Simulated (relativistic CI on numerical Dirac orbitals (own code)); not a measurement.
One change at a time: Og XC

Base calculation: Dirac-Coulomb-Breit CI, separate exchange-only KLI orbitals for each configuration, model QED (radiative potential, 1s self-energy scaled to tabulated hydrogen-like ionisation energies up to Z = 110 and extrapolated), unscaled Slater integrals.

Configuration list (outside the closed core [Ar]): 3d10.4s, 3d10.4p, 3d10.4d, 3d10.4f, 3d10.5s, 3d10.5p, 3d9.4s2, 3d10.5d, 3d8.4s.4p2, 3d9.4p2, 3d10.5f, 3d10.5g, 3d9.4s.4p, 3d9.4p.4d, 3d8.4s.4d2, 3d10.6s. Levels of other configurations are missing.

The lowest level and the first level of each name with at least 55 % of one term (blank where a level has no safe partner in the second run):

| Level | Base (eV) | Shift (eV) |
| --- | --- | --- |
| 3d10.4s 2S_1/2 | 0.00 | 0.00 |
| 3d10.4p 2P°_1/2 | 218.54 | -0.02 |
| 3d10.4p 2P°_3/2 | 1569.13 | -0.01 |
| 3d10.4d 2D_3/2 | 1878.45 | -0.48 |
| 3d10.4d 2D_5/2 | 2105.94 | -0.48 |
| 3d10.4f 2F°_5/2 | 2413.86 | -1.08 |
| 3d10.4f 2F°_7/2 | 2488.09 | -1.08 |
| 3d10.5s 2S_1/2 | 3856.39 | -1.07 |
| 3d10.5p 2P°_1/2 | 3962.89 | -0.93 |
| 3d9.4s2 2D_5/2 | 4208.98 | -2.60 |
| 3d10.5p 2P°_3/2 | 4606.56 | -1.05 |
| 3d10.5d 2D_3/2 | 4757.23 | -1.22 |
| 3d9.4s2 2D_3/2 | 4812.00 | -1.91 |
| 3d10.5d 2D_5/2 | 4870.23 | -1.24 |

At this charge energies of transitions that change n are usually good to better than 1 %, and those within a shell (Δn = 0) to a few per cent.

(1) One thing was changed in a second run, which moved the levels as shown. Which?
A. one mean potential for all configurations
B. configuration mixing switched off
C. QED terms removed
D. Breit term removed

## Answers

(1) A. One mean potential for all configurations. One potential for all configurations removes the relaxation of the orbitals, which moves whole configurations and changes the integrals a little.

LS names give the leading component of a level, which can be under half, so a name can repeat, a term be missing and a line seem to break the LS rules.

Of two timed runs behind this, the shorter needed 0.97 s of wall time and the longer 1.1 s, on one thread (processor not recorded).
